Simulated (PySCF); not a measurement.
## `InChI=1S/C8H8Te/c1-2-9-8-6-4-3-5-7-8/h2-7H,1H2`: shieldings with and without spin–orbit coupling

Atoms are numbered as in `[CH2:1]=[CH:2][Te:3][c:4]1[cH:5][cH:6][cH:7][cH:8][cH:9]1`; H(Xn) means a hydrogen on atom n. Ha(C1) is cis to Te3; Hb(C1) is trans to Te3.

Calculated values (PySCF 2.14.0): GIAO shieldings, PBE0/pcSseg-1 (x2c-TZVPall-2c with s functions decontracted on Te), no solvent, Gaussian nuclear model, PBE0-D3(BJ)/def2-SVP geometry.

Equivalent atoms are averaged.

Isotropic shieldings, spin-free X2C:
```json
{"atoms": "Te3", "σ (ppm)": "2123"}
{"atoms": "C1", "σ (ppm)": "55.9"}
{"atoms": "C2", "σ (ppm)": "38.4"}
{"atoms": "C4", "σ (ppm)": "46.2"}
{"atoms": "C5/C9", "σ (ppm)": "35.6"}
{"atoms": "C6/C8", "σ (ppm)": "49.1"}
{"atoms": "C7", "σ (ppm)": "48.7"}
{"atoms": "Hb(C1)", "σ (ppm)": "25.39"}
{"atoms": "Ha(C1)", "σ (ppm)": "26.44"}
{"atoms": "H(C2)", "σ (ppm)": "24.52"}
{"atoms": "H(C5)/H(C9)", "σ (ppm)": "23.27"}
{"atoms": "H(C6)/H(C8)", "σ (ppm)": "23.70"}
{"atoms": "H(C7)", "σ (ppm)": "23.69"}
```

**Question.** Give the shieldings of the two-component calculation and the changes.

**Answer.** 
| atoms | place against the nearest atom past Zn | spin change | σ, full (ppm) |
| --- | --- | --- | --- |
| Te3 | itself | +1106 | 3229 |
| C1 | 2 bonds away | -1.3 | 54.6 |
| C2 | bonded | +24.4 | 62.8 |
| C4 | bonded | +24.8 | 71.0 |
| C5/C9 | 2 bonds away | -2.2 | 33.4 |
| C6/C8 | 3 bonds away | +0.4 | 49.5 |
| C7 | 4 bonds away | +0.3 | 49.0 |
| Hb(C1) | 3 bonds away | -0.56 | 24.83 |
| Ha(C1) | 3 bonds away | -0.08 | 26.35 |
| H(C2) | 2 bonds away | -0.49 | 24.03 |
| H(C5)/H(C9) | 3 bonds away | -0.20 | 23.07 |
| H(C6)/H(C8) | 4 bonds away | +0.05 | 23.75 |
| H(C7) | 5 bonds away | -0.03 | 23.66 |

Spin change: spin–orbit X2C less spin-free X2C; at a heavy nucleus it also holds the spin-dependent field terms, which shield all compounds of the element alike (a few ppm at F already). Among H and C the largest spin change is at C4 (bonded): shielded by 24.8 ppm, so its chemical shift falls against a spin-free estimate.

**Question.** How much does spin–orbit coupling lower the total energy, and what happens to the HOMO–LUMO gap?

**Answer.** With screened-nuclear spin–orbit coupling the energy falls by 29.3 eV, nearly all of it in the cores of the heavy atoms; the gap stays at 4.90 eV.

Time and hardware: of two timed runs behind this (inputs of 17 atoms), the shorter took 1.8 min of wall time and the longer 5.7 min, on one thread of Arm Neoverse V2. The hosts were shared with other jobs.
